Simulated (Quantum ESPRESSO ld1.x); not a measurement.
The californium ion Cf43+, 55 electrons, occupied as [Kr] 4d10 4f9.

Method: scalar-relativistic Kohn-Sham, revPBE, spin-unpolarised, spherical densities, point nucleus; computed with ld1.x of Quantum ESPRESSO 7.5.

Energy parts (hartree):
total: -31863.822
kinetic: 38914.288
electron-nucleus: -78288.316
Hartree: 7970.598
exchange-correlation: -460.393

Orbitals (lengths in bohr, moments of r in powers of bohr):
| orbital | occ. | eigenvalue (hartree) | <r^4> | <1/r> | <r> |
|---|---|---|---|---|---|
| 1s | 2 | -5055.94 | 1.378e-07 | 139.0 | 0.01236 |
| 2s | 2 | -1020.06 | 0.00001825 | 32.77 | 0.05187 |
| 2p | 6 | -837.570 | 0.00001791 | 26.21 | 0.04934 |
| 3s | 2 | -308.523 | 0.0006336 | 12.02 | 0.1337 |
| 3p | 6 | -258.528 | 0.0007942 | 10.21 | 0.1394 |
| 3d | 10 | -220.013 | 0.0006135 | 9.396 | 0.1271 |
| 4s | 2 | -123.252 | 0.01114 | 5.420 | 0.2809 |
| 4p | 6 | -106.305 | 0.01522 | 4.724 | 0.3020 |
| 4d | 10 | -91.3082 | 0.01712 | 4.323 | 0.3065 |
| 4f | 9 | -76.7313 | 0.01438 | 4.034 | 0.2877 |
| 5s | 0 | -64.5851 | 0.1155 | 2.868 | 0.5128 |
| 5p | 0 | -57.7392 | 0.1562 | 2.572 | 0.5516 |

The highest occupied level is 4f at -2088.0 eV. Summed over all electrons, <r^2> = 3.113 bohr^2, which gives a Langevin (diamagnetic) susceptibility term of -2.47 x 10^-6 cm^3/mol. For comparison, the ionisation energy in NIST's Atomic Spectra Database is 2050 eV (theoretical). In exact Kohn-Sham theory the highest level is minus the ionisation energy, but local and semilocal functionals leave it too shallow, through self-interaction and a potential that decays too fast; potentials with the right tail come closer. The density falls to 0.001 e/bohr^3 at r = 0.93 bohr.

Beside tabulated values, note that spin-unpolarised runs miss the spin-polarisation part of the exchange energy of open shells, and scalar-relativistic runs lack spin-orbit coupling.

The run behind this needed 0.86 s on one thread of Intel Xeon at 2.6 GHz. The host was shared with other jobs, which can slow a run.
